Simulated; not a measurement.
Results of a calculation; reference values are marked as such.
All-electron atom: the thorium ion Th+ in [Rn] 6d0.5 7s2 7p0.5 (fractional occupations, a model configuration).

Level of theory: Dirac Kohn-Sham, BLYP, spin-unpolarised, spherical densities, point nucleus; open shells fill j = l - 1/2 first (a radial shooting solver on a logarithmic mesh with Libxc functionals).

Energy parts (hartree):
total: -26537.5207
kinetic: 32192.4399
electron-nucleus: -68170.3635
Hartree: 9900.9352
exchange-correlation: -460.5323

Orbitals (lengths in bohr, moments of r in powers of bohr; <r^-3> diverges for s and p1/2; r(90%) holds 90 % of the orbital's charge):
| orbital | occ. | eigenvalue (hartree) | <r^-3> | <1/r> | r(90%) | <r> | small-component weight |
|---|---|---|---|---|---|---|---|
| 1s1/2 | 2 | -4036.345 | - | 118.3 | 0.0260 | 0.01408 | 1.21e-01 |
| 2s1/2 | 2 | -747.8801 | - | 29.76 | 0.0923 | 0.05841 | 2.84e-02 |
| 2p1/2 | 2 | -720.5048 | - | 29.65 | 0.0801 | 0.04745 | 2.85e-02 |
| 2p3/2 | 4 | -594.2435 | 32630 | 22.22 | 0.0933 | 0.05741 | 2.43e-02 |
| 3s1/2 | 2 | -187.6142 | - | 10.84 | 0.224 | 0.1520 | 9.73e-03 |
| 3p1/2 | 2 | -175.2166 | - | 10.74 | 0.216 | 0.1430 | 9.67e-03 |
| 3p3/2 | 4 | -146.2971 | 8014 | 8.775 | 0.241 | 0.1610 | 8.44e-03 |
| 3d3/2 | 4 | -126.5688 | 1423 | 8.679 | 0.216 | 0.1390 | 8.33e-03 |
| 3d5/2 | 6 | -120.6380 | 1109 | 8.275 | 0.223 | 0.1443 | 8.02e-03 |
| 4s1/2 | 2 | -47.37906 | - | 4.640 | 0.475 | 0.3314 | 3.49e-03 |
| 4p1/2 | 2 | -41.84038 | - | 4.526 | 0.479 | 0.3303 | 3.39e-03 |
| 4p3/2 | 4 | -34.38611 | 2086 | 3.850 | 0.530 | 0.3664 | 2.91e-03 |
| 4d3/2 | 4 | -25.53605 | 345.2 | 3.667 | 0.540 | 0.3643 | 2.71e-03 |
| 4d5/2 | 6 | -24.15839 | 262.0 | 3.526 | 0.556 | 0.3753 | 2.59e-03 |
| 4f5/2 | 6 | -12.54916 | 63.48 | 3.248 | 0.572 | 0.3677 | 2.25e-03 |
| 4f7/2 | 8 | -12.19797 | 59.57 | 3.195 | 0.580 | 0.3732 | 2.20e-03 |
| 5s1/2 | 2 | -10.66874 | - | 2.038 | 0.986 | 0.6978 | 1.09e-03 |
| 5p1/2 | 2 | -8.56207 | - | 1.925 | 1.04 | 0.7286 | 1.00e-03 |
| 5p3/2 | 4 | -6.85190 | 476.7 | 1.678 | 1.15 | 0.8078 | 8.42e-04 |
| 5d3/2 | 4 | -3.77798 | 64.07 | 1.453 | 1.33 | 0.9138 | 6.56e-04 |
| 5d5/2 | 6 | -3.52665 | 48.01 | 1.401 | 1.37 | 0.9422 | 6.22e-04 |
| 6s1/2 | 2 | -1.98286 | - | 0.8682 | 2.17 | 1.531 | 2.70e-04 |
| 6p1/2 | 2 | -1.37152 | - | 0.7710 | 2.44 | 1.706 | 2.18e-04 |
| 6p3/2 | 4 | -1.07599 | 80.30 | 0.6723 | 2.76 | 1.921 | 1.74e-04 |
| 7s1/2 | 2 | -0.38422 | - | 0.3444 | 5.25 | 3.678 | 4.95e-05 |
| 6d3/2 | 0.5 | -0.38320 | 6.276 | 0.4641 | 4.12 | 2.752 | 8.38e-05 |
| 6d5/2 | 0 | -0.35904 | 4.581 | 0.4450 | 4.29 | 2.863 | 7.75e-05 |
| 7p1/2 | 0.5 | -0.25534 | - | 0.2845 | 6.35 | 4.417 | 3.41e-05 |
| 7p3/2 | 0 | -0.21641 | 10.77 | 0.2531 | 7.08 | 4.937 | 2.78e-05 |

The highest occupied level is 7p1/2 at -6.948 eV. The configuration is held as typed, so some empty levels lie below it. Summed over all electrons, <r^2> = 94.26 bohr^2, which gives a Langevin (diamagnetic) susceptibility term of -74.7 x 10^-6 cm^3/mol. The density falls to 0.001 e/bohr^3 at r = 5.25 bohr.

The calculation behind this took 0.22 s of wall time on one thread (processor not recorded).
